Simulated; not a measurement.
The numbers below are computed, except where a source is named.
All-electron atom: Po21+ in [Kr] 4d10 4f14 5s2 5p1 (the NIST ground configuration).

Level of theory: Dirac Kohn-Sham, exchange-only PBE, spin-unpolarised, spherical densities, finite nucleus; open shells fill j = l - 1/2 first; Fermi nuclear charge, rms radius 5.5628 fm (a radial shooting solver on a logarithmic mesh with Libxc functionals).

Energy parts (eV):
| part | energy |
|---|---|
| total | -600508.43 |
| kinetic | 705440.03 |
| electron-nucleus | -1492851.25 |
| Hartree | 197356.87 |
| exchange | -10454.08 |

Orbitals (lengths in bohr, moments of r in powers of bohr; r(90%) holds 90 % of the orbital's charge):
orbital  occ.  eigenvalue (eV)  <1/r>      <r>      <r^2>  r(90%)
1s1/2       2        -93550.62  105.1  0.01554  0.0003357  0.0285
2s1/2       2        -17284.47  26.12  0.06467   0.005017   0.102
2p1/2       2        -16644.39  26.09  0.05290   0.003515  0.0887
2p3/2       4        -14186.78  20.53  0.06206   0.004691   0.101
3s1/2       2        -4565.826  9.578   0.1680    0.03244   0.248
3p1/2       2        -4274.362  9.494   0.1585    0.02938   0.239
3p3/2       4        -3721.196  8.035   0.1752    0.03565   0.262
3d3/2       4        -3242.562  7.938   0.1519    0.02706   0.236
3d5/2       6        -3125.518  7.619   0.1569    0.02875   0.243
4s1/2       2        -1429.420  4.096   0.3683     0.1531   0.528
4p1/2       2        -1301.358  3.990   0.3682     0.1543   0.534
4p3/2       4        -1162.424  3.491   0.4020     0.1834   0.581
4d3/2       4        -953.4277  3.308   0.4026     0.1867   0.597
4d5/2       6        -927.1679  3.198   0.4130     0.1961   0.612
4f5/2       6        -654.4079  2.912   0.4102     0.1974   0.639
4f7/2       8        -648.0331  2.872   0.4153     0.2021   0.646
5s1/2       2        -612.5874  1.904   0.7441     0.6162    1.04
5p1/2       1        -562.1766  1.822   0.7686     0.6594    1.08
5p3/2       0        -524.5740  1.662   0.8222     0.7539    1.15

The highest occupied level is 5p1/2 at -562.18 eV. The density falls to 0.001 e/bohr^3 at r = 1.61 bohr.

Timing: the run behind this took 0.12 s of wall time on one thread (processor not recorded).
